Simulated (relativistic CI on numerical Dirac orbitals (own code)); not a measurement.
**Radial parameters of Sg VI**

Computed by Dirac-Coulomb-Breit CI, separate exchange-only KLI orbitals for each configuration, model QED (radiative potential, 1s self-energy scaled to tabulated hydrogen-like ionisation energies), valence Slater integrals scaled by 0.85, P86 correlation energy added to each configuration (own radial code, finite nucleus).

Slater integrals F^k, G^k are unscaled and averaged over j, outside the closed core [Xe] 4f14 5d10 6s2; ζ comes from projecting the Hamiltonian with its Breit term on Σ l·s of the shell.

- 5f¹⁴6p⁶6d: ζ(6d) = 5863.5 cm⁻¹; <r>(6d) = 1.81, <r^2>(6d) = 3.685 (bohr units).
- 5f¹⁴6p⁶7p: ζ(7p) = 26738 cm⁻¹; <r>(7p) = 2.874, <r^2>(7p) = 9.161 (bohr units).
- 5f¹⁴6p⁶6f: ζ(6f) = 195.14 cm⁻¹; <r>(6f) = 3.117, <r^2>(6f) = 10.86 (bohr units).

In this model ζ of a weakly bound d, f or g electron outside closed shells comes out too small, for d by up to a factor of two or three and at times with the wrong sign; that of an outer p electron is too small as well.

Averages of the first 10 configurations, taken without configuration mixing, which lowers the lowest level and can move excited configurations by several eV; other configurations of the list can lie among them:

```tsv
Configuration	Parity	States	Average energy above the lowest level (eV)
5f¹⁴6p⁶6d	even	10	1.1
5f¹⁴6p⁶7s	even	2	4.9
5f¹⁴6p⁶7p	odd	6	16.8
5f¹⁴6p⁶6f	odd	14	29.1
5f¹⁴6p⁶6g	even	18	45.5
5f¹⁴6p⁶8s	even	2	29.3
5f¹⁴6p⁶7d	even	10	29.3
5f¹⁴6p⁵6d²	odd	270	47.4
5f¹⁴6p⁶8p	odd	6	34.3
5f¹³6p⁶6d²	odd	630	34.4
```

The run behind this took 2.8 s of wall time on one thread of Arm Neoverse N1. The host was shared with other jobs, which can slow a run.
